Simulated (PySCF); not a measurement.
A geometry optimisation, step by step.

Compound: CH5NOSi.
Bonds: C1–N2 (double), N2–Si3, Si3–O4. Hydrogens: H5, H6 on C1; H7, H8 on Si3; H9 on O4.

Method: PBE0-D3(BJ)/def2-SVP geometry optimisation, gas phase (PySCF 2.14.0); density fitting, grid level 1; the optimiser is geomeTRIC in internal coordinates, started from a GFN2-xTB structure. The frame can shift and turn from step to step; on so coarse a grid that alone can change the energy by a few meV, and forces under 0.02 eV/Å are noise.

Step 0: E = -12519.0966 eV, largest atomic force 1.250 eV/Å
```
atom  x, y, z in Å  |  force x, y, z in eV/Å
C1      1.744    0.317    0.196    0.371   0.134   0.172
N2      0.672    0.034   -0.369   -0.630  -0.244  -0.423
Si3    -0.906   -0.430    0.170    0.458  -0.021  -0.303
O4     -1.959    0.486   -0.658   -1.011   0.691  -0.254
H5      2.620    0.551   -0.406    0.625   0.197  -0.238
H6      1.891    0.359    1.280    0.099  -0.007   0.562
H7     -1.294   -0.168    1.549    0.032  -0.069   0.779
H8     -0.964   -1.841   -0.213   -0.079  -0.656   0.054
H9     -1.791    0.698   -1.573    0.135  -0.024  -0.351
```

Step 1: E = -12519.1996 eV, largest atomic force 0.170 eV/Å
```
atom  x, y, z in Å  |  force x, y, z in eV/Å
C1      1.800    0.379    0.228   -0.028  -0.019   0.041
N2      0.737    0.097   -0.383    0.021   0.005  -0.156
Si3    -0.862   -0.358    0.140    0.064  -0.065   0.144
O4     -1.952    0.571   -0.700    0.037  -0.022   0.093
H5      2.716    0.650   -0.334   -0.020  -0.002   0.038
H6      1.916    0.382    1.335   -0.037  -0.003  -0.025
H7     -1.128   -0.140    1.596   -0.052   0.087  -0.068
H8     -0.983   -1.818   -0.152    0.008   0.042  -0.074
H9     -1.744    0.703   -1.630    0.006  -0.023   0.007
```

Step 2: E = -12519.2058 eV, largest atomic force 0.242 eV/Å
```
atom  x, y, z in Å  |  force x, y, z in eV/Å
C1      1.795    0.375    0.221   -0.027   0.012   0.224
N2      0.741    0.092   -0.404    0.072  -0.004  -0.231
Si3    -0.851   -0.360    0.140   -0.024  -0.038   0.096
O4     -1.947    0.570   -0.685   -0.011   0.029   0.008
H5      2.727    0.651   -0.310   -0.041  -0.018  -0.059
H6      1.882    0.378    1.330    0.018   0.001   0.010
H7     -1.117   -0.119    1.590    0.008   0.025  -0.007
H8     -0.981   -1.816   -0.161    0.014   0.007  -0.031
H9     -1.750    0.696   -1.619   -0.010  -0.013  -0.011
```

Step 3: E = -12519.2081 eV, largest atomic force 0.135 eV/Å
```
atom  x, y, z in Å  |  force x, y, z in eV/Å
C1      1.785    0.369    0.233    0.118   0.053  -0.039
N2      0.752    0.087   -0.426   -0.060  -0.049  -0.061
Si3    -0.836   -0.361    0.135   -0.124   0.002   0.033
O4     -1.940    0.573   -0.672   -0.043   0.063  -0.075
H5      2.717    0.638   -0.299    0.082   0.018   0.087
H6      1.852    0.378    1.343   -0.004  -0.003  -0.003
H7     -1.098   -0.095    1.579    0.055  -0.049   0.056
H8     -0.972   -1.812   -0.180    0.003  -0.031   0.022
H9     -1.760    0.688   -1.610   -0.027  -0.005  -0.020
```

Step 4: E = -12519.2121 eV, largest atomic force 0.071 eV/Å
```
atom  x, y, z in Å  |  force x, y, z in eV/Å
C1      1.785    0.368    0.232    0.000  -0.005   0.037
N2      0.757    0.086   -0.438    0.045   0.004  -0.055
Si3    -0.834   -0.356    0.130   -0.065   0.016  -0.001
O4     -1.945    0.577   -0.673    0.004   0.024  -0.030
H5      2.733    0.632   -0.274    0.013   0.007   0.003
H6      1.831    0.377    1.343    0.005   0.009   0.009
H7     -1.075   -0.093    1.579    0.030  -0.033   0.025
H8     -0.972   -1.809   -0.182   -0.011  -0.012   0.016
H9     -1.780    0.684   -1.615   -0.022  -0.010  -0.005
```

Step 5: E = -12519.2145 eV, largest atomic force 0.074 eV/Å
```
atom  x, y, z in Å  |  force x, y, z in eV/Å
C1      1.782    0.362    0.237   -0.057   0.035   0.032
N2      0.768    0.079   -0.456    0.054  -0.005  -0.012
Si3    -0.828   -0.352    0.120   -0.010   0.022  -0.026
O4     -1.944    0.588   -0.672    0.039  -0.001   0.007
H5      2.746    0.622   -0.243   -0.009  -0.015  -0.022
H6      1.798    0.386    1.349    0.008  -0.010   0.011
H7     -1.038   -0.091    1.575    0.004  -0.015   0.003
H8     -0.980   -1.805   -0.189   -0.014   0.003   0.007
H9     -1.804    0.677   -1.620   -0.016  -0.012   0.002
```

Step 6: E = -12519.2157 eV, largest atomic force 0.048 eV/Å
```
atom  x, y, z in Å  |  force x, y, z in eV/Å
C1      1.777    0.364    0.245   -0.019  -0.043   0.008
N2      0.781    0.073   -0.472    0.014  -0.002   0.028
Si3    -0.819   -0.348    0.108    0.013   0.026  -0.034
O4     -1.938    0.599   -0.670    0.040  -0.004   0.018
H5      2.756    0.606   -0.212   -0.019   0.016  -0.020
H6      1.765    0.393    1.357   -0.003   0.015   0.005
H7     -1.004   -0.090    1.568   -0.010  -0.004  -0.006
H8     -0.990   -1.799   -0.198   -0.004   0.006  -0.003
H9     -1.827    0.669   -1.624   -0.012  -0.011   0.003
```

Step 7: E = -12519.2164 eV, largest atomic force 0.045 eV/Å
```
atom  x, y, z in Å  |  force x, y, z in eV/Å
C1      1.776    0.359    0.251   -0.009   0.028  -0.017
N2      0.788    0.064   -0.476   -0.009  -0.021   0.038
Si3    -0.816   -0.348    0.103    0.016   0.004  -0.017
O4     -1.929    0.607   -0.671    0.028   0.007   0.014
H5      2.756    0.606   -0.201   -0.003  -0.007  -0.001
H6      1.753    0.402    1.362   -0.001  -0.008  -0.001
H7     -0.994   -0.092    1.564   -0.012   0.004  -0.006
H8     -1.001   -1.797   -0.204    0.002   0.004  -0.010
H9     -1.833    0.667   -1.627   -0.010  -0.010   0.000
```

Step 8: E = -12519.2169 eV, largest atomic force 0.041 eV/Å
```
atom  x, y, z in Å  |  force x, y, z in eV/Å
C1      1.776    0.358    0.256    0.009   0.031  -0.023
N2      0.793    0.055   -0.473   -0.019  -0.025   0.027
Si3    -0.814   -0.349    0.100    0.009  -0.007   0.005
O4     -1.920    0.615   -0.672    0.007   0.019   0.002
H5      2.757    0.603   -0.194    0.005  -0.005   0.011
H6      1.747    0.412    1.367   -0.002  -0.009  -0.003
H7     -0.996   -0.096    1.560   -0.008   0.004  -0.003
H8     -1.010   -1.796   -0.212    0.008   0.002  -0.012
H9     -1.834    0.666   -1.629   -0.007  -0.009  -0.003
```

Step 9: E = -12519.2178 eV, largest atomic force 0.039 eV/Å
```
atom  x, y, z in Å  |  force x, y, z in eV/Å
C1      1.776    0.357    0.269    0.025   0.011  -0.016
N2      0.804    0.035   -0.467   -0.016  -0.008   0.004
Si3    -0.811   -0.351    0.092   -0.006  -0.023   0.024
O4     -1.900    0.634   -0.677   -0.020   0.031  -0.013
H5      2.763    0.594   -0.175    0.011   0.000   0.017
H6      1.733    0.432    1.378   -0.002  -0.003  -0.002
H7     -1.000   -0.103    1.552    0.000   0.002   0.001
H8     -1.026   -1.792   -0.233    0.009  -0.003  -0.009
H9     -1.839    0.661   -1.637   -0.001  -0.007  -0.006
```

Step 10: E = -12519.2180 eV, largest atomic force 0.028 eV/Å
```
atom  x, y, z in Å  |  force x, y, z in eV/Å
C1      1.777    0.356    0.275    0.013  -0.001  -0.006
N2      0.809    0.027   -0.463   -0.005   0.002  -0.003
Si3    -0.810   -0.351    0.088   -0.005  -0.016   0.016
O4     -1.892    0.642   -0.681   -0.017   0.021  -0.010
H5      2.767    0.588   -0.163    0.006   0.001   0.009
H6      1.726    0.440    1.384   -0.001  -0.001   0.000
H7     -1.004   -0.106    1.548    0.001   0.001   0.001
H8     -1.031   -1.789   -0.244    0.006  -0.001  -0.004
H9     -1.842    0.659   -1.642    0.001  -0.006  -0.004
```

Q: Summarise the path.

A: The energy falls by 2.80 kcal/mol from step 0 to step 10; nine tenths of that is first reached at step 3. It falls at every step. The largest force goes from 1.250 to 0.028 eV/Å. Among the bonds Si3–H7 changes most, from 1.456 to 1.493 Å; the atoms move by 0.162 Å rms after alignment.

Q: Follow the three bonds and two angles with the largest change from start to end.

A: 
```tsv
step	E above end (kcal/mol)	largest force (eV/Å)	Si3–H7 (Å)	Si3–O4 (Å)	Si3–H8 (Å)	C1–N2–Si3 (°)	N2–Si3–H7 (°)
0	2.80	1.250	1.456	1.623	1.462	134.8	119.3
1	0.43	0.170	1.496	1.660	1.495	133.4	114.6
2	0.28	0.242	1.494	1.657	1.493	132.0	115.1
3	0.23	0.135	1.491	1.656	1.492	129.6	115.3
4	0.14	0.071	1.492	1.658	1.492	128.9	114.7
5	0.08	0.074	1.493	1.659	1.493	127.5	113.9
6	0.05	0.048	1.493	1.659	1.493	126.0	113.3
7	0.04	0.045	1.493	1.659	1.493	125.5	113.1
8	0.03	0.041	1.493	1.658	1.493	125.5	113.1
9	0.01	0.039	1.493	1.657	1.493	125.5	113.1
10	0.00	0.028	1.493	1.657	1.493	125.6	113.1
```

What follows is the cost of the whole optimisation. Time: 35 s of wall time. Hardware: one thread of an x86-64 server, shared host.
